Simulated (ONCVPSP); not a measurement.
## Ra (Z = 88) ONCV: all-electron and pseudo phase curves

- Element: Ra
- Generator: ONCVPSP 4.0.1
- Type: optimised norm-conserving Vanderbilt (ONCV)
- Functional: PBE
- Relativity: scalar-relativistic
- Frozen core: [Xe] 4f14 5d10
- Valence charge: 10
- Reference configuration: 6s2 6p6 6d1 7s1
- Partial waves: 6s+7s: rc 2.80 bohr, ncon 4, nbas 7, qcut 4.2 1/bohr, 2 projectors; 6p: rc 3.45 bohr, ncon 3, nbas 8, qcut 3.4 1/bohr, 2 projectors, debl 2.9 Ha; 6d: rc 4.00 bohr, ncon 4, nbas 8, qcut 2.8 1/bohr, 1 projector
- Local potential: polynomial inside 2.20 bohr (lpopt 5, dvloc0 2 Ha)
- Core correction: Teter function fitted to the true core (icmod 2), fcfact 0.55

The phase is arctan(r·R′/R) of the radial function R(r), unwrapped; energies in Ha, scanned from -3 to 5 Ha. A pole is an energy at which the radial function vanishes at the test radius. The pseudo phase is shifted by a multiple of π to meet the all-electron one at the reference energy, and phase errors are pseudo minus all-electron; the curves can meet again beyond the range given. Levels narrower than the energy grid can be missing from the lists of poles. Where the grid stepped over a known ghost or core level, its pole and its step of π were put in at the level’s energy.

**Question.** For each channel, where are the poles, and over which energies does the pseudopotential scatter like the atom?

**Answer.**

```tsv
channel	radius (bohr)	reference energy (Ha)	poles, all-electron	poles, pseudo	unbroken range about the reference energy with phases within 0.05 rad	phase error 1 Ha above the reference energy (rad)
s	2.85	-0.11	-1.15, 2.16	-1.15, 2.01, 3.97	below 2.5	-0.005
p	3.51	-0.59	-0.51, 1.54, 4.68	-0.51, 1.53, 4.02	below 0.2	-0.073
d	4.05	-0.04	-2.53, 0.20, 1.73, 4.12	0.20, 1.62, 3.42	-2.5 to 0.7	-0.038
```

Phases in the p channel:

```csv
E (Ha),all-electron,pseudo
-2.98,1.431,1.431
-2.76,1.424,1.424
-2.54,1.415,1.415
-2.32,1.405,1.406
-2.10,1.393,1.394
-1.88,1.379,1.379
-1.66,1.359,1.359
-1.44,1.331,1.331
-1.22,1.287,1.287
-1.00,1.199,1.199
-0.78,0.811,0.809
-0.56,-1.457,-1.457
-0.34,-1.752,-1.753
-0.12,-1.923,-1.929
0.10,-2.235,-2.260
0.32,-3.212,-3.303
0.54,-4.161,-4.197
0.76,-4.448,-4.463
0.98,-4.569,-4.578
1.20,-4.639,-4.645
1.42,-4.689,-4.692
1.64,-4.730,-4.732
1.86,-4.770,-4.772
2.08,-4.817,-4.818
2.30,-4.885,-4.885
2.52,-5.015,-5.019
2.74,-5.443,-5.516
2.96,-6.980,-7.170
3.18,-7.518,-7.593
3.40,-7.662,-7.716
3.62,-7.730,-7.779
3.84,-7.770,-7.822
4.06,-7.798,-7.862
4.28,-7.821,-7.908
4.50,-7.839,-7.985
4.72,-7.857,-8.240
4.94,-7.874,-10.316
```

Cost: the ONCVPSP run behind this took 6.3 s of wall time on one thread (processor not recorded).
